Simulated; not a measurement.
def2 core potentials replace the inner electrons of Sn.

**drum (HSn)5(methylSn)O6(HCO2)6 (charge 0, multiplicity 1)**

The numbers are results of PBE-D3(BJ)/def2-SVP, not measurements.

| Quantity | Value |
|---|---|
| HOMO | -6.65 eV |
| dipole moment | 1.09 D |
| LUMO | -2.50 eV |
| HOMO–LUMO gap | 4.15 eV |
| total energy | -2912.6832 Ha |

```xyz
45

Sn     2.1033    -0.0016     0.8915
O      0.8274     1.6976     0.6512
Sn    -1.2592     1.9516     0.9636
O     -2.0913     0.0043     0.7322
Sn    -1.2666    -1.9459     0.9664
O      0.8200    -1.6969     0.6545
O      1.7517    -0.0029    -1.2203
Sn     0.9252     1.9438    -1.4669
O     -1.1694     1.6886    -1.1583
Sn    -2.4506     0.0034    -1.3786
O     -1.1754    -1.6857    -1.1563
Sn     0.9187    -1.9475    -1.4628
O      3.7782     1.4121     0.5119
O      2.9906     2.6936    -1.2091
C      3.8567     2.3224    -0.3634
H      4.8277     2.8806    -0.3949
O      0.5478     4.1033    -1.1454
O     -0.8920     4.1084     0.6307
C     -0.1723     4.6495    -0.2595
H     -0.1740     5.7697    -0.2634
O     -3.3259     2.6986     0.7076
O     -4.1176     1.4136    -1.0091
C     -4.1930     2.3275    -0.1370
H     -5.1628     2.8873    -0.1081
O     -4.1228    -1.4002    -1.0095
O     -3.3360    -2.6867     0.7082
C     -4.2013    -2.3137    -0.1372
H     -5.1726    -2.8711    -0.1093
O     -0.9060    -4.1047     0.6344
O      0.5353    -4.1054    -1.1403
C     -0.1873    -4.6487    -0.2547
H     -0.1930    -5.7690    -0.2584
O      2.9818    -2.7023    -1.2002
O      3.7744    -1.4183     0.5170
C      3.8492    -2.3315    -0.3554
H      4.8181    -2.8934    -0.3852
H     -1.3147     2.1298     2.6728
H     -1.3263    -2.1254     2.6748
H      0.9833     2.1189    -3.1747
H     -2.7135     0.0037    -3.0762
H      0.9783    -2.1252    -3.1703
C      2.3792    -0.0098     3.0164
H      2.4168    -1.0599     3.3576
H      1.5306     0.5268     3.4802
H      3.3297     0.5109     3.2325
```
